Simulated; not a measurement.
Question: All-electron atom: neutral livermorium in [Rn] 5f14 6d10 7s2 7p4 (a chosen configuration; the ground configuration is not known). All-electron calculation, scalar-relativistic Kohn-Sham, r2SCAN, spin-polarised, spherical densities, finite nucleus; open shells are filled with parallel spins first (spin-orbit coupling, left out, can overturn this in heavy ions); meta-GGA in the generalised Kohn-Sham scheme; Fermi nuclear charge, rms radius 6.12 fm (estimated from 0.836 A^(1/3) + 0.57 fm). Program: a radial shooting solver on a logarithmic mesh with Libxc functionals. Some entries of the table are withheld. Estimate them.

orbital  occ.  eigenvalue (Ry)  <r^2> (bohr^2)
1s up       1        -15596.73       0.0001233
1s down     1        -15596.73       0.0001233
2s up       1        -3238.061        0.001783
2s down     1        -3238.061        0.001783
2p up       3        -2364.996        0.001944
2p down     3        -2364.995        0.001944
3s up       1        -877.7248         0.01171
3s down     1        -877.7240         0.01171
3p up       3        -645.6210         0.01455
3p down     3        -645.6203         0.01455
3d up       5        -515.0439         0.01255
3d down     5        -515.0433         0.01255
4s up       1        -256.6822         0.05222
4s down     1        -256.6809         0.05222
4p up       3        -181.6198         0.06784
4p down     3        -181.6186         0.06784
4d up       5        -131.8339         0.07345
4d down     5        -131.8326         0.07345
4f up       7        -87.09903         0.06586
4f down     7        -87.09772         0.06586
5s up       1        -69.60124          0.2000
5s down     1        -69.59749          0.2000
5p up       3        -44.57001          0.2727
5p down     3        -44.56725          0.2727
5d up       5        -26.13042          0.3459
5d down     5        -26.12729          0.3458
6s up       1        -14.21570          0.7932
6s down     1        -14.20699          0.7937
5f up       7         -9.38379          0.4732
5f down     7         -9.37937          0.4731
6p up       3              (1)           1.238
6p down     3              (2)           1.238
6d up       5         -1.99886           2.275
6d down     5         -1.98502           2.226
7s up       1         -1.65877           4.423
7s down     1         -1.58139           4.230
7p up       3         -0.44279           10.19
7p down     1         -0.31931           11.09

Answer: 
(1) 6p up eigenvalue (Ry): -7.08489
(2) 6p down eigenvalue (Ry): -7.08198

The calculation behind this took 0.33 s on one thread (processor not recorded).
